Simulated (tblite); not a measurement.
Run record: tight-binding relaxation, `C[CH2][Ge@@H]1[CH2]C[C@H](Cl)C[O]1`.

Computed with GFN2-xTB geometry optimisation, gas phase (tblite 0.8.0). Start geometry: from a force field or distance geometry. The command runs a driver script over a list of jobs; the input below is this job's line of settings and its coordinates in Å.

Command:
```bash
OMP_NUM_THREADS=1 python probes_run.py task.json out
```

Input:
```
{"job": {"kind": "relax", "xc": "GFN2-xTB", "basis": "xTB"}, "charge": 0, "multiplicity": 1}
C     -3.022600     0.702100     0.574200
C     -2.382000    -0.146000    -0.479300
Ge    -0.530200    -0.573000    -0.139700
C      0.460000     0.879400     0.715500
C      1.863400     0.284100     0.858000
C      2.363400    -0.014600    -0.542000
Cl     2.292900     1.404300    -1.616400
C      1.698600    -1.173000    -1.194500
O      0.403600    -0.909100    -1.642000
H     -2.417200     1.619300     0.719100
H     -4.022100     1.017100     0.152700
H     -3.123600     0.228600     1.565500
H     -2.489500     0.324800    -1.459700
H     -2.935700    -1.116300    -0.541800
H     -0.371900    -1.796000     0.776500
H      0.070700     1.113200     1.735200
H      0.542500     1.773200     0.064200
H      1.730500    -0.645600     1.465800
H      2.539800     0.940900     1.435200
H      3.449700    -0.296900    -0.411100
H      2.288400    -1.620100    -2.010800
H      1.580900    -1.977200    -0.426200
```

Output:
```
step      E/eV     max force
  0    -816.55906    2.545
  1    -816.77558    0.626
  2    -816.83927    0.604
  3    -816.91704    0.689
  4    -816.97690    0.681
  5    -817.02558    0.458
  6    -817.05732    0.344
  7    -817.08154    0.309
  8    -817.10016    0.274
  9    -817.11642    0.268
... (121 lines left out)
131    -817.34839    0.035
132    -817.34858    0.028
133    -817.34876    0.026
134    -817.34892    0.023
135    -817.34904    0.021
136    -817.34911    0.017
137    -817.34916    0.014
138    -817.34920    0.012
139    -817.34923    0.011
140    -817.34925    0.008
```

«max force» is the largest atomic force in eV/Å.

Task: From which step on does the largest force stay under 0.1 eV/Å, and how much energy is left to gain from there?

Result: From step 102 (0.094 eV/Å), 23.8 meV above the end.

Main results: energy lowered by 18.2 kcal/mol over 140 steps; largest atomic force 0.008 eV/Å at the end.

Task: Where do the atoms end?

Result: 0.854 Å rms from the input after alignment:
```
atom  x, y, z in Å
C1    -3.2705    0.6583    0.1519
C2    -2.0804    0.1994   -0.6772
Ge3   -0.5971   -0.5203    0.4701
C4     0.7733    0.7212    1.2519
C5     2.1579    0.3615    0.7123
C6     2.1406   -0.0228   -0.7640
Cl7    1.0877    1.0919   -1.6555
C8     1.6236   -1.4365   -1.0014
O9     0.4055   -1.7260   -0.3897
H10   -2.9982    1.5012    0.7828
H11   -4.0905    0.9652   -0.4951
H12   -3.6225   -0.1455    0.7960
H13   -1.7190    1.0193   -1.2949
H14   -2.3835   -0.6066   -1.3468
H15   -1.1830   -1.4672    1.5045
H16    0.7764    0.6519    2.3387
H17    0.5286    1.7499    0.9916
H18    2.5559   -0.4965    1.2599
H19    2.8405    1.2025    0.8620
H20    3.1372    0.0648   -1.2040
H21    1.5329   -1.6071   -2.0827
H22    2.3742   -2.1393   -0.6120
```

The run took 1.4 s wall on an Arm Neoverse V2 with one thread, on a shared host.
Labels such as C1 count atoms from 1, the log's own numbers from 0.
